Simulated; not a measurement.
A nudged elastic band was laid between two geometries of CH$_{4}$AlNO (8 atoms, charge 0, multiplicity 1).

Theory: RKS B3LYP-D4/def2-SVP.

```
movable images  : 9
climbing image  : yes
spring          : 5.0 eV/Å²
optimiser       : quadratic models (default)
start path      : IDPP
force threshold : 0.05 eV/Å
iteration limit : 60
end points      : relaxed
```

First end point:

```xyz
8
Properties=species:S:1:pos:R:3
N -0.599 1.117 -0.857
Al 0.716 0.378 0.066
C 0.148 -1.418 0.809
O -0.986 -1.779 0.550
H -0.603 2.009 -1.340
H -1.497 0.650 -0.963
H 2.119 1.089 0.241
H 0.794 -2.103 1.438
```

Last end point:

```xyz
8
Properties=species:S:1:pos:R:3
N -0.599 1.117 -0.855
Al 0.716 0.378 0.065
C 0.149 -1.418 0.808
O -0.985 -1.780 0.548
H -1.497 0.650 -0.960
H -0.605 2.010 -1.338
H 2.119 1.088 0.240
H 0.794 -2.103 1.438
```

**Question.** What changes between the two ends?

**Answer.** No bond is made or broken. The dihedral H6–N1–Al2–C3 goes from 0 to 180°. The two ends are copies of one structure, up to a mirror image or an exchange of like atoms.

**Question.** Give the energies along the band, and the barrier.

**Answer.** The run converged. The highest image is number 5 of 0 to 10, 0.51 eV above the ends, which have the same energy within 2 meV. A vibrational analysis at the climbing image gives one clearly imaginary mode, 466i cm⁻¹: a first-order saddle point.

```json
{"image": "0", "path coordinate (Å)": "0.00", "energy (eV)": "0.00", "dihedral H6–N1–Al2–C3 (°)": "0"}
{"image": "1", "path coordinate (Å)": "0.38", "energy (eV)": "0.03", "dihedral H6–N1–Al2–C3 (°)": "-11"}
{"image": "2", "path coordinate (Å)": "0.76", "energy (eV)": "0.14", "dihedral H6–N1–Al2–C3 (°)": "-27"}
{"image": "3", "path coordinate (Å)": "1.14", "energy (eV)": "0.30", "dihedral H6–N1–Al2–C3 (°)": "-41"}
{"image": "4", "path coordinate (Å)": "1.52", "energy (eV)": "0.45", "dihedral H6–N1–Al2–C3 (°)": "-55"}
{"image": "5", "path coordinate (Å)": "1.90", "energy (eV)": "0.51", "dihedral H6–N1–Al2–C3 (°)": "-72"}
{"image": "6", "path coordinate (Å)": "2.28", "energy (eV)": "0.45", "dihedral H6–N1–Al2–C3 (°)": "-95"}
{"image": "7", "path coordinate (Å)": "2.67", "energy (eV)": "0.30", "dihedral H6–N1–Al2–C3 (°)": "-120"}
{"image": "8", "path coordinate (Å)": "3.05", "energy (eV)": "0.13", "dihedral H6–N1–Al2–C3 (°)": "-144"}
{"image": "9", "path coordinate (Å)": "3.43", "energy (eV)": "0.03", "dihedral H6–N1–Al2–C3 (°)": "-167"}
{"image": "10", "path coordinate (Å)": "3.82", "energy (eV)": "0.00", "dihedral H6–N1–Al2–C3 (°)": "180"}
```

**Question.** What is the geometry of the highest image?

**Answer.** 
```xyz
8
Properties=species:S:1:pos:R:3
N -0.449 0.871 -1.385
Al 0.690 0.173 -0.187
C 0.022 -0.938 1.381
O -1.166 -1.177 1.503
H -1.054 1.658 -1.151
H -0.938 0.304 -2.074
H 2.254 0.403 -0.307
H 0.733 -1.352 2.163
```

**Question.** What are the harmonic wavenumbers there?

**Answer.** 466i, 50, 123, 318, 370, 379, 535, 593, 726, 797, 813, 1381, 1525, 1741, 1927, 2712, 3542, 3616 cm⁻¹.

Run time: 93 s on 1 thread of Intel(R) Xeon(R) 6975P-C (Granite Rapids) (shared host), peak memory 0.18 GiB.
